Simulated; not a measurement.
Reaction (cleavage of the Al–Si bond): `C[S][Al]([F])[SiH3]` + NH₃ → `C[S][Al]([NH2])[F]` + SiH₄

Program: an electronic-structure code. Geometries: PBE0-D4/def2-TZVP. ΔE: electronic, gas phase. CCSD(T)/CBS adds triple-zeta CCSD(T) − MP2 to the extrapolated MP2 energy (def2 sets, frozen cores). This one scheme is used for every species. DFT in def2-TZVPP. Each species was taken in one conformer, which may not be the lowest.

(1) Is it downhill or uphill in electronic energy at CCSD(T)/CBS, and by how much? (Best estimate.)

(2) What do these levels give: PBE0-D4, ωB97M-V, B2PLYP, r2SCAN, MP2/def2-TZVPP, MP2/def2-QZVPP? (An estimate is asked.)

Largest T1 diagnostic among the species: 0.013.

Answers

(1) The program gave: Downhill: ΔE = -80.1 kJ/mol.

(2) The calculation gave: PBE0-D4 -66.1, ωB97M-V -85.6, B2PLYP -86.7, r2SCAN -79.5, MP2/def2-TZVPP -89.6, MP2/def2-QZVPP -89.2 kJ/mol.

From PBE to PBE0 (25 % exact exchange), in def2-TZVPP and without D4, ΔE moves by −6.5 kJ/mol. In def2-TZVPP, CCSD(T) changes the Hartree–Fock value by +18.6 kJ/mol (the triples alone add +3.2 kJ/mol) and MP2 changes it by +10.2 kJ/mol.

Wall times of runs on species here (4 to 11 atoms): B97M-V/def2-TZVPP single point (2 runs), 1.2 to 2 s each on 2 threads; CCSD(T)/def2-TZVPP single point (4 runs), 1 s to 3.3 min each on 2 to 4 threads. They ran on various AMD EPYC and Arm Neoverse processors (where recorded). Some hosts were shared, and the program was a development build.
